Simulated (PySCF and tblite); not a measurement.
Values are calculated unless marked as measured or tabulated.
C₅H₇F₃O₂, numbered as in [F:1][C:2]([F:3])([F:4])[CH:5]1[CH2:6][O:7][CH2:8][O:9][CH2:10]1.

Search: ETKDG, MMFF94s, GFN2-xTB, 60 starts; geometries at GFN2-xTB. Free energies are PBE0-D3(BJ)/pcSseg-1 (IEF-PCM, methanol) single points with GFN2-xTB rigid-rotor and vibrational terms (modes under about 100 cm⁻¹ blended into free rotors). Symmetry numbers and mirror images are counted. Conformers within 2.5 kcal/mol (GFN2-xTB free energy) were kept, 2 at most. GIAO shieldings: PBE0/pcSseg-1 (IEF-PCM, methanol). Shifts are against TMS (¹H), TMS (¹³C), CFCl3 (¹⁹F) at the same level; of two unlike H on one atom, a is the less shielded. Codes: tblite and PySCF.

Task: Predict the averaged NMR shifts at 298.15 K.

Result: ¹H: 5.19 (H8a, 1H), 5.15 (H8b, 1H), 4.42 (H6a/H10a, 2H), 4.35 (H6b/H10b, 2H), 2.33 (H5, 1H) ppm. ¹³C: 137.0 (C2), 97.6 (C8), 68.2 (C6/C10), 43.7 (C5) ppm. ¹⁹F: -85.1 (F1/F3/F4) ppm.

Task: How do the conformers differ?

Result: The 6-ring runs over atoms 5–6–7–8–9–10.
```json
{"conformer": "1", "shape": "6-ring chair (C2 axial)", "weight %": "68.8"}
{"conformer": "2", "shape": "6-ring chair (all substituents equatorial)", "weight %": "31.2"}
```

```csv
signal,1,2,average
H5,2.07,2.92,2.33
H6a/H10a,4.63,3.96,4.42
H6b/H10b,4.26,4.55,4.35
H8a,5.29,4.95,5.19
H8b,5.09,5.28,5.15
C2,137.7,135.4,137.0
C5,43.9,43.2,43.7
C6/C10,67.9,68.9,68.2
C8,97.5,97.9,97.6
F1/F3/F4,-83.9,-87.9,-85.1
```

Task: Which signal moves most, for its nucleus, between 250 and 350 K through the change of populations alone?

Result: H5: 2.30 ppm at 250 K, 2.33 ppm at 298.15 K, 2.36 ppm at 350 K.

Unscaled ¹⁹F shifts at such levels can be off by tens of ppm; differences between conformers or isomers are more reliable. Shifts are unscaled: against experiment ¹³C can be off by 15 ppm or more and ¹H by 0.8 ppm. For its torsions the set is small; conformers may be missing.


Conformer gaps in pcSseg-1 on xTB geometries can be 2 kcal/mol off for S=O, P=O and other polar bonds.

Timing: the run behind this (17 atoms in its input) took 3.7 min (wall time) on one thread of Intel Xeon 6975P-C. The host was shared with other jobs, which can slow a run.
